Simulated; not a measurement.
The gradient vanishes at this geometry of [GeH2(NH2)]+ (point group C2v).

```xyz
6

Ge     0.3884     0.7157     0.1999
H      1.9097     0.7030     0.0814
H     -0.5151     1.8659     0.6351
N     -0.4229    -0.7788    -0.2169
H      0.0760    -1.6148    -0.5218
H     -1.4361    -0.8909    -0.1776
```
Charge +1, spin multiplicity 1.

Question: Minimum or saddle, according to PBE-D3(BJ)/def2-TZVP, restricted?

Answer: Minimum. Modes (cm⁻¹): 488, 507, 640, 654, 777, 829 (the lowest ones). The finite-difference Hessian keeps the D3 coordination weights fixed.
